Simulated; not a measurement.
A set of 12 reactions (hydrolysis), with CCSD(T)/CBS values in kJ/mol:

```tsv
reaction	ΔE
`CC[Si]O[SiH3]` + H₂O → `O[Si]O[SiH3]` + `CC`	-168.3
`BOCCS` + H₂O → `BOCO` + CH₃SH	33.8
`C[O][GeH]([NH]C(C)C)[O]C` + H₂O → `C[O][GeH]([OH])[O]C` + `CC(C)N`	-29.8
`[NH2][Zr]([NH2])([Cl])[Cl]` + H₂O → `[NH2][Zr]([OH])([Cl])[Cl]` + NH₃	-67.7
`CN(C)[NH][Ga]([CH3])[CH3]` + H₂O → `[CH3][Ga]([CH3])[OH]` + `CN(C)N`	-14.9
`C[O][SnH2][CH]=N` + H₂O → `C[O][SnH2][OH]` + `C=N`	-39.5
`[NH]=[W](=[NH])([NH2])[Cl]` + H₂O → `[NH]=[W](=[NH])([NH2])[OH]` + HCl	49.4
`CO[SiH]([SiH3])S` + H₂O → `CO[SiH](O)S` + SiH₄	-106.8
`C[O][Ge]([F])([F])[F]` + H₂O → `[OH][Ge]([F])([F])[F]` + CH₃OH	4.7
`O=C[SiH]([SiH3])Cl` + H₂O → `O=C[SiH](O)Cl` + SiH₄	-103.5
`N[SiH2]CBS` + H₂O → `O[SiH2]CBS` + NH₃	-36.4
`F[SiH2][NH][AlH2]` + H₂O → `O[SiH2][NH][AlH2]` + H–F	49.1
```

Isolated molecules relaxed with PBE0-D4/def2-TZVP; ΔE leaves out vibrations. CCSD(T)/CBS is the MP2 limit (def2-TZVPP, def2-QZVPP) plus CCSD(T) − MP2 in def2-TZVPP, frozen cores. This one scheme is used for every species. DFT in def2-TZVPP. Elements past krypton have def2 core potentials. For Ga, Ge, Sn, W, Zr outer-core shells are correlated without core-valence functions, which leaves a few kJ/mol of doubt a bond. Scalar relativity is left out up to krypton. Each species was taken in one conformer, which may not be the lowest.

Q: Give the mean, mean absolute and largest difference (level minus CCSD(T)/CBS, kJ/mol) for: PBE-D4, r2SCAN-D4, PBE0-D4, ωB97M-V, B2PLYP, PBE, r2SCAN, HF/def2-TZVPP, MP2/def2-TZVPP, CCSD/def2-TZVPP, CCSD(T)/def2-TZVPP, MP2/def2-QZVPP, HF/CBS(def2), MP2/CBS(def2). (An estimate is asked.)

A: Computed: 
| level | mean | mean absolute | largest |
| --- | --- | --- | --- |
| PBE-D4 | 1.9 | 6.6 | 20.0 |
| r2SCAN-D4 | -4.8 | 5.0 | -11.6 |
| PBE0-D4 | 0.8 | 4.8 | 12.9 |
| ωB97M-V | -5.8 | 6.0 | -9.7 |
| B2PLYP | -7.9 | 8.3 | -16.0 |
| PBE | -2.3 | 8.3 | 15.9 |
| r2SCAN | -6.2 | 6.4 | -13.1 |
| HF/def2-TZVPP | -17.2 | 18.2 | -29.6 |
| MP2/def2-TZVPP | -1.6 | 3.8 | 11.2 |
| CCSD/def2-TZVPP | -4.6 | 4.6 | -7.6 |
| CCSD(T)/def2-TZVPP | -2.7 | 2.9 | -5.5 |
| MP2/def2-QZVPP | 0.0 | 3.5 | 13.7 |
| HF/CBS(def2) | -17.3 | 18.6 | -30.7 |
| MP2/CBS(def2) | 1.1 | 3.5 | 15.4 |

The largest T1 diagnostic in the set is 0.020, for `[NH]=[W](=[NH])([NH2])[OH]` (customary mark 0.02).

CCSD(T)/CBS is a level of theory with its own doubt, and the functionals carry their triple-zeta basis error, so these figures describe this set and don't rank the functionals.

Wall-clock times of runs on species here (2 to 24 atoms): PBE-D4/def2-TZVPP single point (35 runs), 0.2 to 20 s each on 2 to 6 threads, plus one NVIDIA H100 GPU for 3 of the runs; B97M-V/def2-TZVPP single point (28 runs), 0.45 to 41 s each on 2 to 6 threads, plus one NVIDIA H100 GPU for 2 of the runs; MP2/def2-QZVPP single point (24 runs), 4.6 s to 1.8 min each on 2 to 6 threads, plus one NVIDIA H100 GPU for 6 of the runs; PBE0-D4/def2-TZVP vibrational analysis (25 runs), 0.8 s to 10 min each on 2 to 4 threads, plus one NVIDIA H100 GPU for one of the runs. They ran on various AMD EPYC, Arm Neoverse and Intel Xeon processors (where recorded). Some hosts and some GPUs were shared, so the times are rough. The program was a development build.
